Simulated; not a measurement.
Results of a calculation; reference values are marked as such.
All-electron atom: the astatine ion At17+ in [Xe] 4f14. Level of theory: Dirac Kohn-Sham, exchange-only PBE, spin-unpolarised, spherical densities, finite nucleus; Fermi nuclear charge, rms radius 5.5391 fm (a radial shooting solver on a logarithmic mesh with Libxc functionals).

Normalised radial functions P(r) = r R(r) (large component), r in bohr:

r           5s1/2    5p1/2
0.001013   0.1173   0.0168
0.001151   0.1279   0.0190
0.001319   0.1399   0.0218
0.001511   0.1526   0.0250
0.001717   0.1650   0.0285
0.001967   0.1788   0.0329
0.002254   0.1929   0.0380
0.002562   0.2062   0.0437
0.002935   0.2201   0.0507
0.003336   0.2326   0.0584
0.003821   0.2447   0.0680
0.004378   0.2549   0.0793
0.004976   0.2621   0.0917
0.005701   0.2662   0.1070
0.006531   0.2655   0.1247
0.007423   0.2594   0.1438
0.008505   0.2458   0.1668
0.009744   0.2236   0.1927
0.01107    0.1935   0.2196
0.01269    0.1509   0.2503
0.01454    0.0968   0.2825
0.01652    0.0356   0.3130
0.01893   -0.0393   0.3437
0.02169   -0.1213   0.3698
0.02465   -0.2010   0.3869
0.02824   -0.2819   0.3930
0.03235   -0.3501   0.3816
0.03677   -0.3934   0.3500
0.04212   -0.4065   0.2900
0.04788   -0.3786   0.2058
0.05485   -0.2994   0.0873
0.06284   -0.1684  -0.0563
0.07142   -0.0051  -0.2041
0.08183    0.1919  -0.3567
0.09375    0.3822  -0.4802
0.1066     0.5189  -0.5442
0.1221     0.5787  -0.5309
0.1399     0.5179  -0.4169
0.159      0.3402  -0.2179
0.1821     0.0438   0.0670
0.2086    -0.3061   0.3770
0.2371    -0.6065   0.6285
0.2717    -0.8033   0.7810
0.3113    -0.7988   0.7576
0.3538    -0.5843   0.5551
0.4053    -0.1651   0.1740
0.4643     0.3613  -0.3064
0.5278     0.8440  -0.7584
0.6046     1.2302  -1.1408
0.6872     1.4048  -1.3416
0.7873     1.3723  -1.3578
0.902      1.1586  -1.1946
1.025      0.8693  -0.9375
1.175      0.5578  -0.6355
1.346      0.3079  -0.3737
1.529      0.1513  -0.1964
1.752      0.0593  -0.0836
2.007      0.0189  -0.0291
2.282      0.0052  -0.0088
2.614      0.0010  -0.0019

5s1/2: eigenvalue -511.04 eV, 4 radial nodes at r = 0.0177, 0.0717, 0.185, 0.424 bohr, <r> = 0.751 bohr, 90 % of the charge inside 1.05 bohr. 5p1/2: eigenvalue -460.78 eV, 3 radial nodes at r = 0.0597, 0.177, 0.427 bohr, <r> = 0.779 bohr, 90 % of the charge inside 1.10 bohr.

Timing: the run behind this took 0.14 s of wall time on one thread (processor not recorded).
